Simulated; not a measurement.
One change: `[CH3][Al]([F])[I]` becomes `[CH3][Al]([Cl])[I]`.

PBE0-D4/def2-TZVP geometries, multiplicity 1.

Elements past krypton have def2 core potentials.

| property | `[CH3][Al]([F])[I]` |
| --- | --- |
| HOMO energy (PBE/def2-TZVPP) / eV | -6.71 |
| HOMO energy (ωB97M-V/def2-TZVPP) / eV | -9.98 |
| size of the dipole moment (B3LYP/def2-TZVPP) / D | 1.99 |
| size of the dipole moment (PBE/def2-TZVPP) / D | 1.96 |
| LUMO energy (PBE0/def2-TZVPP) / eV | -0.92 |
| size of the dipole moment (ωB97M-V/def2-TZVPP) / D | 2.01 |

(1) What does the change do to each property? (Estimate.)

## Answers

(1) The calculation gave: 
```csv
property,`[CH3][Al]([Cl])[I]`,shift
HOMO energy (PBE/def2-TZVPP) / eV,-6.67,0.04
HOMO energy (ωB97M-V/def2-TZVPP) / eV,-9.94,0.04
size of the dipole moment (B3LYP/def2-TZVPP) / D,1.83,-0.16
size of the dipole moment (PBE/def2-TZVPP) / D,1.80,-0.16
LUMO energy (PBE0/def2-TZVPP) / eV,-1.20,-0.28
size of the dipole moment (ωB97M-V/def2-TZVPP) / D,1.87,-0.14
```

Dipoles are sizes alone; their direction can turn.

B3LYP here is the variant with VWN-RPA as its local correlation; programs differ in this.

Spin–orbit coupling is left out; it splits and shifts lone-pair levels of the heavy atoms by tenths of an eV.

Positive LUMOs are unbound, so they and the gaps depend on the basis.

Wall-clock times of runs on species here (7 atoms): PBE0-D4/def2-TZVPP single point (2 runs), 2 to 3.7 s each; B97M-V/def2-TZVPP single point (2 runs), 5.5 to 8 s each; wB97M-V/def2-TZVPP single point (2 runs), 7 to 14 s each; PBE0-D4/def2-TZVP relaxation (2 runs), 15 to 23 s each; PBE0-D4/def2-TZVP vibrational analysis (2 runs), 69 s to 2.1 min each. They ran on 2 threads (processor not recorded). The program was a development build.
